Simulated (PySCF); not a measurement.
Cost against size for one kind of job: GIAO PBE0/pcSseg-1 NMR shielding, non-relativistic, gas phase in PySCF 2.14.0, density-fitted response routines; work: shieldings, ring-centre shieldings, charges and field gradients. Hardware: one thread, Arm Neoverse V1 (aarch64), no GPU, on a shared host. The host was shared with other jobs, so the times are rough.

| species (SMILES) | atoms | electrons | basis functions | SCF cycles | wall time |
| --- | --- | --- | --- | --- | --- |
| C#CC[C@H]1CCO[SiH2]1 | 18 | 68 | 193 | 15 | 34 s |
| CC1=CCC=C[Si@H]1Br | 17 | 94 | 212 | 12 | 47 s |
| C=CCN=C1CCCC1 | 22 | 68 | 218 | 14 | 42 s |
| C1=C[C@H](c2cccs2)[Se]C1 | 18 | 106 | 241 | 13 | 62 s |
| CC[Si@H](NC)c1ccco1 | 23 | 84 | 242 | 14 | ? |
| CC#C[Si@H](O)N1CCCC1 | 23 | 84 | 242 | 15 | 87 s |
| C#C[C@H]1CCO[SiH2]CNC1 | 23 | 84 | 242 | 14 | 88 s |

Question: Estimate the withheld figures.

Answer: `CC[Si@H](NC)c1ccco1`: 82 s.
